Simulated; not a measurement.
Reactions of `[SiH3]C=C[SiH3]`.

Program: an electronic-structure code. Geometries: PBE0-D4/def2-TZVP. ΔE: electronic, gas phase. CCSD(T)/CBS is the MP2 limit (def2-TZVPP, def2-QZVPP) plus CCSD(T) − MP2 in def2-TZVPP, frozen cores. This one scheme is used for every species. Double bonds are as drawn, so ΔE can hold a change between cis and trans. DFT in def2-TZVPP. For As, Br, Ti outer-core shells are correlated without core-valence functions, which leaves a few kJ/mol of doubt a bond. Scalar relativity is left out up to krypton. One conformer a species, not always the lowest.

| reaction | PBE0-D4 (kJ/mol) | MP2/CBS(def2) (kJ/mol) |
| --- | --- | --- |
| `[SiH3]/C=C/[SiH3]` + `F/C=[C](\F)[AlH2]` → `F/[C]([AlH2])=C\[SiH3]` + `F/C=C/[SiH3]` | -28 | -31 |
| `[SiH3]/C=C/[SiH3]` + `C[SiH](O)S` → `C[SiH](O)S[SiH3]` + `C=C[SiH3]` | -64 | -67 |
| `[SiH3]/C=C/[SiH3]` + `C[SiH](N)S` → `C[SiH](S)N[SiH3]` + `C=C[SiH3]` | -54 | -60 |
| `[SiH3]/C=C/[SiH3]` + `FCOBO[SiH3]` → `[SiH3]OBO[SiH3]` + `FC/C=C/[SiH3]` | -113 | -127 |
| `[SiH3]/C=C/[SiH3]` + `NC/N=C/S` → `NC/N=C/[SiH3]` + `[SiH3]/C=C\S` | 34 | 34 |
| `[SiH3]/C=C/[SiH3]` + `[AsH3]` → `[SiH3][AsH2]` + `C=C[SiH3]` | -35 | -32 |
| `[SiH3]/C=C/[SiH3]` + `[OH][Ti]([F])([F])[F]` → `[F][Ti]([F])([F])[O][SiH3]` + `C=C[SiH3]` | -105 | -116 |
| `[SiH3]/C=C/[SiH3]` + `COBO` → `COBO[SiH3]` + `C=C[SiH3]` | -78 | -89 |
| `[SiH3]/C=C/[SiH3]` + HBr → `[SiH3]/C=C/Br` + SiH₄ | 40 | 40 |
| `[SiH3]/C=C/[SiH3]` + `CN[SiH2]O` → `CN([SiH3])[SiH2]O` + `C=C[SiH3]` | -47 | -56 |

Question: Give the CCSD(T)/CBS values in the same order. (Best estimate.)

Answer: Computed: -29, -63, -59, -122, 32, -31, -115, -89, 43, -54 kJ/mol.

Largest T1 diagnostic: 0.023, for `[OH][Ti]([F])([F])[F]`.

Wall times of runs on species here (2 to 14 atoms): PBE0-D4/def2-TZVPP single point (26 runs), 0.35 to 10 s each on 2 to 4 threads, plus one NVIDIA H100 GPU for 2 of the runs; PBE0-D4/def2-TZVP vibrational analysis (20 runs), 3.5 s to 3.3 min each on 2 to 4 threads, plus one NVIDIA H100 GPU for one of the runs. They ran on various AMD EPYC, Arm Neoverse and Intel Xeon processors (where recorded). Some hosts and some GPUs were shared, and the program was a development build.
